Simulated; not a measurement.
The einsteinium ion Es2+ inside a hard spherical wall (all orbitals vanish at R), configuration held at [Rn] 5f11 and not refilled when levels cross. Calculated with a radial shooting solver on a logarithmic mesh with Libxc functionals: scalar-relativistic Kohn-Sham, r2SCAN, spin-polarised, spherical densities, finite nucleus; open shells are filled with parallel spins first (spin-orbit coupling, left out, can overturn this in heavy ions); meta-GGA in the generalised Kohn-Sham scheme; Fermi nuclear charge, rms radius 5.85 fm (estimated from 0.836 A^(1/3) + 0.57 fm). Eigenvalues in eV for spin up, with the zero of energy where the potential of the charges vanishes at infinity; a dash marks a level that is unbound or too diffuse for the functional's potential to be trusted. A positive occupied level is held by the wall or, in an anion where self-interaction has pushed it up, behind a barrier. The pressure on the wall is -dE/dV.

[
 {"R (bohr)": "free", "E (hartree)": "-33797.9178", "kinetic (hartree)": "41074.952", "e(5d)": "-149.60", "e(6s)": "-74.622", "e(6p)": "-40.350", "e(5f)": "-19.951", "e(7s, empty)": "-14.745", "e(6d, empty)": "-12.728", "pressure (GPa)": "0"},
 {"R (bohr)": "15", "E (hartree)": "-33797.9178", "kinetic (hartree)": "41074.952", "e(5d)": "-149.60", "e(6s)": "-74.622", "e(6p)": "-40.350", "e(5f)": "-19.951", "e(7s, empty)": "-14.745", "e(6d, empty)": "-12.728", "pressure (GPa)": "< 0.0001"},
 {"R (bohr)": "8", "E (hartree)": "-33797.9178", "kinetic (hartree)": "41074.952", "e(5d)": "-149.60", "e(6s)": "-74.621", "e(6p)": "-40.349", "e(5f)": "-19.950", "e(7s, empty)": "-14.718", "e(6d, empty)": "-12.716", "pressure (GPa)": "0.000667"},
 {"R (bohr)": "4", "E (hartree)": "-33797.8589", "kinetic (hartree)": "41075.452", "e(5d)": "-148.26", "e(6s)": "-73.553", "e(6p)": "-39.357", "e(5f)": "-18.730", "e(7s, empty)": "-7.373", "e(6d, empty)": "-9.542", "pressure (GPa)": "21.1"},
 {"R (bohr)": "3.5", "E (hartree)": "-33797.7133", "kinetic (hartree)": "41076.529", "e(5d)": "-146.32", "e(6s)": "-72.030", "e(6p)": "-37.783", "e(5f)": "-16.943", "e(7s, empty)": "0.284", "e(6d, empty)": "-6.084", "pressure (GPa)": "98.1"},
 {"R (bohr)": "2.5", "E (hartree)": "-33795.1600", "kinetic (hartree)": "41091.105", "e(5d)": "-130.39", "e(6s)": "-59.088", "e(6p)": "-21.806", "e(5f)": "-1.925", "e(7s, empty)": "57.623", "e(6d, empty)": "21.074", "pressure (GPa)": "2780"},
 {"R (bohr)": "2", "E (hartree)": "-33786.7394", "kinetic (hartree)": "41130.466", "e(5d)": "-103.88", "e(6s)": "-32.075", "e(6p)": "14.514", "e(5f)": "25.090", "e(7s, empty)": "163.23", "e(6d, empty)": "74.560", "pressure (GPa)": "19000"}
]

Time and hardware: 7 timed runs behind this took 0.26 to 0.34 s of wall time each (median 0.31 s), on one thread (processor not recorded).
